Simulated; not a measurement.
Cost and result for the atomization energy of C$_{10}$H$_{18}$, SMILES `C1CC[C@H]2CCCC[C@H]2C1` (28 atoms, 29 bonds).

```xyz
28

C     1.144    1.474    1.789
C     1.031    0.034    2.301
C     0.480   -0.920    1.229
C     0.795   -0.389   -0.164
C     0.605   -1.404   -1.288
C    -0.851   -1.656   -1.647
C    -1.534   -0.348   -2.011
C    -1.436    0.632   -0.854
C     0.000    0.906   -0.410
C    -0.001    1.800    0.844
H     1.157    2.171    2.631
H     2.096    1.614    1.267
H     2.014   -0.309    2.636
H     0.383    0.010    3.183
H    -0.603   -1.031    1.345
H     0.901   -1.921    1.361
H     1.860   -0.126   -0.164
H     1.104   -2.341   -1.018
H     1.117   -1.030   -2.184
H    -1.375   -2.117   -0.801
H    -0.913   -2.369   -2.475
H    -2.583   -0.518   -2.274
H    -1.052    0.077   -2.900
H    -1.998    0.226   -0.003
H    -1.918    1.583   -1.106
H     0.502    1.442   -1.226
H    -0.946    1.655    1.384
H     0.020    2.855    0.555
```

Total charge 0; spin multiplicity 1. The structure was optimised at the PBE0-D4/def2-TZVP level. It is a higher conformer; a search finds a lower one. Program: an electronic-structure code. All runs use 4 threads of an AMD EPYC 7R13 on a shared host and a share of an NVIDIA H100 80 GB. Times are those of one run each, without the atoms' runs, and a repeat can differ threefold. Electronic energies, without spin–orbit coupling; frozen cores. CCSD(T)/CBS adds CCSD(T) − MP2 in def2-TZVPP to the MP2 limit, and its time is that of the two runs behind it. T1 = 0.009. HSE06 is the plane-wave form, built on full-range PBE exchange.

CCSD(T)/CBS is a level of theory with its own doubt, some kJ/mol a heavy atom from the limit and from the frozen cores, so smaller differences don't rank the functionals.

| level | functions | wall time |
| --- | --- | --- |
| revPBE-D4/def2-TZVPP | 562 | 9 s |
| BLYP-D4/def2-TZVPP | 562 | 9 s |
| LDA (SPW92)/def2-TZVPP | 562 | 11 s |
| r2SCAN-D4/def2-TZVPP (with forces) | 562 | 12 s |
| B97M-V/def2-TZVPP | 562 | 13 s |
| CCSD(T)/def2-SVP | 230 | 13 s |
| HSE06-D4/def2-TZVPP | 562 | 18 s |
| CAM-B3LYP-D4/def2-TZVPP | 562 | 19 s |
| B2PLYP/def2-TZVPP | 562 | 19 s |
| BHLYP-D4/def2-TZVPP | 562 | 25 s |
| MP2/def2-QZVPP | 1110 | 40 s |
| CCSD(T)/def2-TZVPP | 562 | 2.6 min |
| CCSD(T)/CBS(def2) | – | 3.3 min |

Problem. What atomization energy does each give, and how far from CCSD(T)/CBS? (Estimate.)

Solution. The calculation gave: 
```
                             level  atomization (kcal/mol)  difference from CCSD(T)/CBS  per bond
              revPBE-D4/def2-TZVPP                  2814.6                          3.5       0.1
                BLYP-D4/def2-TZVPP                  2791.3                        -19.8      -0.7
            LDA (SPW92)/def2-TZVPP                  3202.9                        391.8      13.5
r2SCAN-D4/def2-TZVPP (with forces)                  2820.5                          9.4       0.3
                 B97M-V/def2-TZVPP                  2816.8                          5.7       0.2
                  CCSD(T)/def2-SVP                  2721.0                        -90.1      -3.1
               HSE06-D4/def2-TZVPP                  2845.8                         34.7       1.2
           CAM-B3LYP-D4/def2-TZVPP                  2824.6                         13.5       0.5
                 B2PLYP/def2-TZVPP                  2781.8                        -29.3      -1.0
               BHLYP-D4/def2-TZVPP                  2752.0                        -59.1      -2.0
                    MP2/def2-QZVPP                  2824.5                         13.4       0.5
                CCSD(T)/def2-TZVPP                  2754.3                        -56.8      -2.0
                 CCSD(T)/CBS(def2)                  2811.1                          0.0       0.0
```

From PBE to PBE0 (25 % exact exchange), in def2-TZVPP and without D4, the atomization energy moves by −25.0 kcal/mol: exact exchange takes away binding that semilocal exchange gives to molecules. At CCSD(T), def2-SVP lies −90.1 kcal/mol from the extrapolated value and def2-TZVPP −56.8 kcal/mol: correlation converges slowly with the basis, and small sets miss more of it in the bonded molecule than in its fragments. The D4 term adds +29.6 kcal/mol with B3LYP and +16.1 kcal/mol with PBE0; it sums over pairs of atoms, weighted by their polarisabilities, and B3LYP, whose exchange is more repulsive, gets the larger term.

B3LYP here is the variant with VWN-RPA as its local correlation; programs differ in this.
